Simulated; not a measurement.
The protactinium ion Pa2+, 89 electrons, occupied as [Rn] 5f1 7s2 (not the ground configuration). Calculated with a radial shooting solver on a logarithmic mesh with Libxc functionals: scalar-relativistic Kohn-Sham, LDA (Slater exchange, Perdew-Wang correlation), spin-polarised, spherical densities, finite nucleus; open shells are filled with parallel spins first (spin-orbit coupling, left out, can overturn this in heavy ions); Fermi nuclear charge, rms radius 5.6995 fm.

Unscreened Slater integrals over Kohn-Sham orbitals (eV). They are taken over the spin-up orbitals.

F0(7s,7s): 7.2547
F0(7s,5f): 8.9785
G3(7s,5f): 0.72054
F0(7s,6p): 8.7008
G1(7s,6p): 0.95499
F0(7s,6s): 8.9332
G0(7s,6s): 0.43886
F0(5f,5f): 17.451
F2(5f,5f): 8.6708
F4(5f,5f): 5.6319
F6(5f,5f): 4.1204
F0(5f,6p): 14.940
F2(5f,6p): 7.0105
G2(5f,6p): 5.0495
G4(5f,6p): 3.6857
F0(5f,6s): 16.817
G3(5f,6s): 5.7068
F0(6p,6p): 13.655
F2(6p,6p): 7.4870
F0(6p,6s): 14.813
G1(6p,6s): 9.3168
F0(6s,6s): 16.490

Derived for the open shells (J is the average intra-shell exchange parameter used in DFT+U). 5f: F4/F2 = 0.650, F6/F2 = 0.475, J = (286 F2 + 195 F4 + 250 F6)/6435 = 0.7161 eV.

Cost: the calculation behind this needed 0.42 s of wall time on one thread (processor not recorded).
